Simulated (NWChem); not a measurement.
```tsv
	SMILES	formula	geometry optimised at
A	[CH3][Hf](=[S])[Cl]	CH3ClHfS	PBE-D3(BJ)/def2-SVP
B	O1COC(=C1F)F	C3H2F2O2	PBE0/def2-SVP
C	[F][Sb]([F])[Br]	SbBrF2	PBE0/def2-SVP
D	[ZnH][F]	ZnHF	PBE0/def2-SVP
```

Q: Rank by dipole moment, lowest first, as NWChem gives it at TPSSh/def2-SVP; def2 core potentials past Kr. Flexible species stand in one conformer each, which need not be the lowest.

A: B (1.58 D), D (1.84 D), C (3.31 D), A (5.84 D)
